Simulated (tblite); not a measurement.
Compound: C7H10OSi.
Z-matrix (Å and degrees, GFN2-xTB geometry), rows numbered from 1:
```
C 
C   1  1.3379
Si  2  1.8820  1  108.14
C   3  1.8832  2   90.01  1     0.18
C   4  1.3380  3  108.11  2    -0.10
C   3  1.9081  2  119.85  1   125.90
C   6  1.5309  3  101.61  2   135.29
O   7  1.4057  6  110.66  3   -35.28
C   8  1.4163  7  110.57  6    53.33
H   1  1.0809  2  123.93  3   179.71
H   2  1.0761  1  122.43  3  -179.72
H   4  1.0763  3  129.61  2  -179.92
H   5  1.0809  1  119.21  2  -179.79
H   6  1.0858  3  115.36  2  -104.86
H   6  1.0880  3  111.09  2    18.43
H   7  1.0916  6  112.48  3  -153.69
H   7  1.1012  6  109.24  3    85.57
H   9  1.0878  3  115.73  2     6.92
H   9  1.0980  3  111.81  2   131.60
```

Method: GFN2-xTB as coded in tblite; computed harmonic values from a numerical Hessian at the method's own geometry, unscaled. Errors from tens to a few hundred cm⁻¹ against measured bands are possible. One conformer, not necessarily the lowest.

Harmonic wavenumbers (cm⁻¹): 67.8, 89.4, 112.3, 196.3, 267.3, 299.9, 329.3, 421.3, 511.2, 548.2, 644.8, 685.0, 692.5, 725.4, 752.6, 771.4, 788.3, 838.6, 850.6, 912.1, 914.7, 928.1, 958.8, 1001.5, 1016.3, 1078.1, 1114.4, 1119.2, 1138.4, 1154.9, 1219.1, 1244.0, 1264.7, 1265.4, 1331.2, 1332.0, 1457.3, 1461.0, 1484.8, 1545.1, 1617.2, 2852.4, 2864.2, 2980.1, 3004.8, 3008.9, 3031.4, 3057.7, 3067.6, 3104.2, 3107.9.

A = 3329, B = 926.4, C = 908.6 MHz; mass 138.050 u (most abundant isotopes); point group C1, symmetry number 1.

Question: What is the zero-point energy?

Answer: ½Σν̃ = 33115 cm⁻¹ = 94.68 kcal/mol.

Question: What is S at 500 K and 1 bar for an ideal gas of classical rigid rotors and harmonic oscillators?

Answer: Translation 43.27, rotation 30.67, vibration 43.05: S = 117.0 cal/(mol K).

Question: And Cp and H(500 K) − H(0)?

Answer: Cp = 56.87 cal/(mol K), of which vibrations give 48.92 (their classical limit is 51 R = 101.3); H(500 K) − H(0) = 15.76 kcal/mol without the zero-point energy, 11.79 from vibrations.

Question: How do the functions run with temperature in this model?

Answer: 
```json
{"T (K)": "100", "S (cal/(mol K))": "67.1", "Cp (cal/(mol K))": "16.1", "H − H(0) (kcal/mol)": "1.17", "G − H(0) (kcal/mol)": "-5.54", "ln q(vib)": "1.13"}
{"T (K)": "200", "S (cal/(mol K))": "80.9", "Cp (cal/(mol K))": "25.2", "H − H(0) (kcal/mol)": "3.21", "G − H(0) (kcal/mol)": "-12.97", "ln q(vib)": "3.10"}
{"T (K)": "300", "S (cal/(mol K))": "93.3", "Cp (cal/(mol K))": "36.6", "H − H(0) (kcal/mol)": "6.29", "G − H(0) (kcal/mol)": "-21.68", "ln q(vib)": "5.21"}
{"T (K)": "800", "S (cal/(mol K))": "148.1", "Cp (cal/(mol K))": "75.2", "H − H(0) (kcal/mol)": "35.85", "G − H(0) (kcal/mol)": "-82.66", "ln q(vib)": "16.90"}
{"T (K)": "1000", "S (cal/(mol K))": "165.8", "Cp (cal/(mol K))": "82.9", "H − H(0) (kcal/mol)": "51.70", "G − H(0) (kcal/mol)": "-114.09", "ln q(vib)": "21.43"}
```

q(vib) and H(0) count from the zero-point level.

Question: What must be added to the electronic energy to get the Gibbs energy at 500 K and 1 bar?

Answer: ZPE + [H(500 K) − H(0)] − T·S = 94.68 + 15.76 − 58.50 = 51.94 kcal/mol.

Question: Which modes carry the vibrational entropy at 500 K?

Answer: 67.8 cm⁻¹: 5.24; 89.4 cm⁻¹: 4.69; 112.3 cm⁻¹: 4.24; 196.3 cm⁻¹: 3.15; 267.3 cm⁻¹: 2.56; 299.9 cm⁻¹: 2.34 cal/(mol K); the other 45 give 20.84 together.

Hindered rotation and anharmonicity are outside this model. Other conformers, if any are populated, would add a mixing term that is left out. The structure is chiral; the term R ln 2 for an equal mix with its mirror image is left out.

Timing: the GFN2-xTB harmonic vibrations run behind this (19 atoms in its input) needed 1.4 s of wall time on one thread of Arm Neoverse N1. The host was shared, so the time is rough.
